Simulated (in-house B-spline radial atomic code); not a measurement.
Ionisation energies with and without relativity, with size and susceptibility from the Dirac run. Dirac energy differences include first-order Breit, QED and recoil terms. NIST's values go from ground level to ground level; the uncertainty of those that are theory runs from under 0.1 % in few-electron ions to several per cent in heavy many-electron ones. Computed with a radial B-spline atomic code at the basis-set limit: non-relativistic Hartree-Fock and Dirac-Hartree-Fock, averages of the configuration (point nuclei without relativity, finite nuclei with it).

For ions that NIST doesn't list, the configuration is carried over from the isoelectronic series.

```csv
ion,configuration,configuration after,ionisation non-relativistic (eV),ionisation Dirac Breit and QED (eV),tabulated value (eV),tabulated kind,radius at density 0.001 (bohr),diamagnetic susceptibility (10⁻⁶ cm³/mol)
S+,[Ne] 3s2 3p3,[Ne] 3s2 3p2,21.340,21.325,23.33788,measured,3.711,-16.658
Ca+,[Ar] 4s1,[Ne] 3s2 3p6,11.311,11.352,11.87172,measured,4.349,-24.609
Ru+,[Kr] 4d7,[Kr] 4d6,16.487,16.173,16.76,semi-empirical,3.762,-29.274
Sn+,[Kr] 4d10 5s2 5p1,[Kr] 4d10 5s2,13.627,13.645,14.63307,measured,4.279,-36.374
La+,[Xe] 5d2,[Xe] 5d1,?,?,?,measured,?,?
Gd+,[Xe] 4f7 5d1 6s1,[Xe] 4f7 5d1,10.443,11.089,12.076,semi-empirical,4.652,-47.79
Yb+,[Xe] 4f14 6s1,[Xe] 4f14,10.518,11.269,12.17919,measured,4.396,-40.838
Au+,[Xe] 4f14 5d10,[Xe] 4f14 5d9,?,?,?,measured,?,?
Db+,[Rn] 5f14 6d2 7s2,[Rn] 5f14 6d2 7s1,?,?,?,tabulated theory,?,?
Mt+,[Rn] 5f14 6d6 7s2,[Rn] 5f14 6d5 7s2,-,19.054,-,-,4.265,-56.748
Lv+,[Rn] 5f14 6d10 7s2 7p3,[Rn] 5f14 6d10 7s2 7p2,14.938,16.136,-,-,4.535,-64.529
Ts+,[Rn] 5f14 6d10 7s2 7p4,[Rn] 5f14 6d10 7s2 7p3,16.337,17.766,-,-,4.545,-66.042
```

Fill in the row of La+.

ionisation non-relativistic (eV): 10.215; ionisation Dirac Breit and QED (eV): 9.820; tabulated value (eV): 11.18496; radius at density 0.001 (bohr): 4.437; diamagnetic susceptibility (10⁻⁶ cm³/mol): -48.214.

Fill in the row of Au+.

ionisation non-relativistic (eV): 20.108; ionisation Dirac Breit and QED (eV): 19.158; tabulated value (eV): 20.203; radius at density 0.001 (bohr): 3.718; diamagnetic susceptibility (10⁻⁶ cm³/mol): -37.609.

Fill in the row of Db+.

ionisation non-relativistic (eV): 11.854; ionisation Dirac Breit and QED (eV): 14.964; tabulated value (eV): 14; radius at density 0.001 (bohr): 4.579; diamagnetic susceptibility (10⁻⁶ cm³/mol): -57.892.

Cost: 47 timed runs behind this took 0.03 to 3.5 s of wall time each (median 0.83 s), on one thread (processor not recorded).
